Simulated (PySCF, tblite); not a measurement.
Isomers of CH9ClSi3. Level: GFN2-xTB in tblite, geometry and Hessian alike; calculated harmonic values, unscaled, isolated species. The method is semi-empirical: single wavenumbers can be off by several per cent or more. Modes of hydrogen on silicon can be 10 to 20 % off. One conformer each.

Electronic energies: PBE0-D3(BJ)/def2-SVP at its own geometries (PySCF, gas phase).

```
                   SMILES  electronic energy, lowest = 0 (kcal/mol)
  [SiH3]C([SiH3])[SiH2]Cl                                       1.7
    C[SiH2][SiH2][SiH2]Cl                                       0.0
    [SiH3][SiH2][SiH2]CCl                                      38.7
[SiH3]C([SiH3])([SiH3])Cl                                      44.2
   [SiH3][SiH]([SiH3])CCl                                      39.8
```

How do GFN2-xTB zero-point energies change the relative energies?

```
                   SMILES  ZPE (kcal/mol)  of it from modes above 1550 cm⁻¹  electronic (kcal/mol)  with ZPE, lowest = 0 (kcal/mol)  lowest mode (cm⁻¹)  rings
    C[SiH2][SiH2][SiH2]Cl            54.4                              31.8                    0.0                              1.0                  22      0
  [SiH3]C([SiH3])[SiH2]Cl            51.7                              29.9                    1.7                              0.0                  41      0
    [SiH3][SiH2][SiH2]CCl            52.5                              30.6                   38.7                             37.9                  24      0
   [SiH3][SiH]([SiH3])CCl            52.3                              30.7                   39.8                             38.7                  21      0
[SiH3]C([SiH3])([SiH3])Cl            49.7                              29.3                   44.2                             40.5                 127      0
```

The zero-point energies span 4.7 kcal/mol, from `[SiH3]C([SiH3])([SiH3])Cl` to `C[SiH2][SiH2][SiH2]Cl`. With it `[SiH3]C([SiH3])[SiH2]Cl` becomes the lowest.

And how do the electronic energies of GFN2-xTB itself compare?

`C[SiH2][SiH2][SiH2]Cl` 10.5; `[SiH3]C([SiH3])[SiH2]Cl` 0.0; `[SiH3][SiH2][SiH2]CCl` 43.4; `[SiH3][SiH]([SiH3])CCl` 44.3; `[SiH3]C([SiH3])([SiH3])Cl` 30.8 kcal/mol, lowest = 0. Against the energies above, taken from the same isomer `C[SiH2][SiH2][SiH2]Cl`, the largest difference is 23.9 kcal/mol. The two levels were optimised apart and needn't hold the same conformer.

Wall times with 14 atoms in the input: PBE0-D3(BJ)/def2-SVP geometry optimisation in PySCF (5 runs), 33 s to 3.2 min each. They ran on one thread of various Arm Neoverse processors. The times give a sense of scale. The hosts were shared, so the times are rough.
